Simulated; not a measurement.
Reactions of CH3AlBrFO (`C[O][Al]([F])[Br]`).

Computed with an electronic-structure code on PBE0-D4/def2-TZVP structures; ΔE is electronic, products minus reactants. CCSD(T)/CBS is the MP2 limit (def2-TZVPP, def2-QZVPP) plus CCSD(T) − MP2 in def2-TZVPP, frozen cores. This one scheme is used for every species. Elements past krypton have def2 core potentials. For Br, Cd, Mg, Se, Sn outer-core shells are correlated without core-valence functions, which leaves a few kJ/mol of doubt a bond. Scalar relativity is left out up to krypton. One conformer a species, not always the lowest.

| reaction | CCSD(T)/CBS(def2) (eV) |
| --- | --- |
| `C[O][Al]([F])[Br]` + `C[O][Mg][OH]` → `C[O][Al]([F])[O]C` + `[OH][Mg][Br]` | -0.58 |
| `C[O][Al]([F])[Br]` + `[F][Cd][SH]` → `C[O][Al]([F])[SH]` + `[F][Cd][Br]` | ? |
| `C[O][Al]([F])[Br]` + CH₃NH₂ → `C[NH][Al]([F])[Br]` + CH₃OH | 0.39 |
| `C[O][Al]([F])[Br]` + `[SiH3]O[SiH](Cl)Cl` → `[F][Al]([Cl])[Br]` + `CO[SiH](Cl)O[SiH3]` | -0.38 |
| `C[O][Al]([F])[Br]` + `[SH][SnH]([Cl])[Cl]` → `C[S][SnH]([Cl])[Cl]` + `[OH][Al]([F])[Br]` | -0.58 |
| `C[O][Al]([F])[Br]` + `[OH][Sn][Br]` → `C[O][Al]([OH])[Br]` + `[F][Sn][Br]` | 0.07 |
| `C[O][Al]([F])[Br]` + `FC([SiH3])O[SiH3]` → `C[O][Al]([F])[O][SiH3]` + `FC([SiH3])Br` | -0.06 |
| `C[O][Al]([F])[Br]` + `C[SiH](N)[SeH]` → `C[O][Al]([CH3])[F]` + `N[SiH]([SeH])Br` | ? |
| `C[O][Al]([F])[Br]` + `CCCNC` → `C[NH][Al]([F])[Br]` + `CCCOC` | ? |
| `C[O][Al]([F])[Br]` + `[OH][Cd][F]` → `C[O][Al]([OH])[F]` + `[F][Cd][Br]` | -1.18 |

(1) Fill in the missing values. (Estimate.)

Largest T1 diagnostic: 0.017, for `[OH][Cd][F]`.

Results:

(1) Computed: `C[O][Al]([F])[Br]` + `[F][Cd][SH]` → `C[O][Al]([F])[SH]` + `[F][Cd][Br]`: -0.01 eV; `C[O][Al]([F])[Br]` + `C[SiH](N)[SeH]` → `C[O][Al]([CH3])[F]` + `N[SiH]([SeH])Br`: +0.50 eV; `C[O][Al]([F])[Br]` + `CCCNC` → `C[NH][Al]([F])[Br]` + `CCCOC`: +0.45 eV.

Wall-clock times of runs on species here (3 to 16 atoms): PBE0-D4/def2-TZVPP single point (29 runs), 0.9 to 12 s each on 2 to 4 threads, plus one NVIDIA H100 GPU for 2 of the runs; PBE0-D4/def2-TZVP vibrational analysis (22 runs), 13 s to 4 min each on 2 to 4 threads, plus one NVIDIA H100 GPU for one of the runs. They ran on various AMD EPYC, Arm Neoverse and Intel Xeon processors (where recorded). Some hosts and some GPUs were shared with other jobs. The program was a development build.
